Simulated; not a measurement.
Isomers of C4H10Zn (singlet), relaxed with PBE-D4/def2-SVP; total energies from the program at ωB97X-V/def2-TZVP.

```
isomer          description  energy (Eh)
     A  ZnMe(nPr) (C4H10Zn)  -1937.67111
     B  ZnMe(iPr) (C₄H₁₀Zn)  -1937.66656
     C      ZnEt2 (C4H10Zn)  -1937.66233
```

Q: Work out the relative energies (1 Eh = 2625.5 kJ/mol) and the Boltzmann populations at 1200 K from electronic energies alone (R = 8.314 J/mol/K).

A: ΔE: A 0.0, B 11.9, C 23.1 kJ/mol. RT = 9.98 kJ/mol. Factors exp(−ΔE/RT): A 1, B 0.303, C 0.0988; sum 1.402. Populations: A 71.3 %, B 21.6 %, C 7.0 %. Zero-point energy, vibrational entropy and symmetry numbers are left out and can shift these; an error of 4 kJ/mol changes a ratio by a factor of 1.5. Over the other density-functional and correlated levels in def2 sets, the gap between A and B ranges from 7 to 13 kJ/mol.

Time and hardware: 3 timed runs behind this (wB97X-V/def2-TZVP single point; inputs of 15 atoms) took 7.5 to 8 s of wall time each, on 4 threads of AMD EPYC 7B13. The hosts were shared with other jobs. The program was a development build.
